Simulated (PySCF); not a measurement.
## Finite-field polarisability of Al⁺ (aluminium, charge +1)

[Ne] 3s2, closed-shell 1S. All numbers are calculated (PySCF 2.14, no relativity, point nucleus, in aug-cc-pV(Q+d)Z (7s6p5d3f2g, 89 functions)). Frozen: [Ne]. Energy changes in a uniform field (μhartree):

| axis | F (au) | HF | MP2 | CCSD | CCSD(T) |
| --- | --- | --- | --- | --- | --- |
| x | 0.0028 | -103.521 | -100.262 | -98.407 | -98.407 |
| x | 0.0056 | -414.174 | -401.135 | -393.710 | -393.710 |

Q: Derive α along x at CCSD(T) from the two fields.

A: With ΔE = −αF²/2 − γF⁴/24, α = −(16 ΔE(F) − ΔE(2F))/(6F²) = 25.10 bohr³.

Q: And the mean polarisability at each level?

A: HF 26.41, MP2 25.58, CCSD 25.10, CCSD(T) 25.10 bohr³.
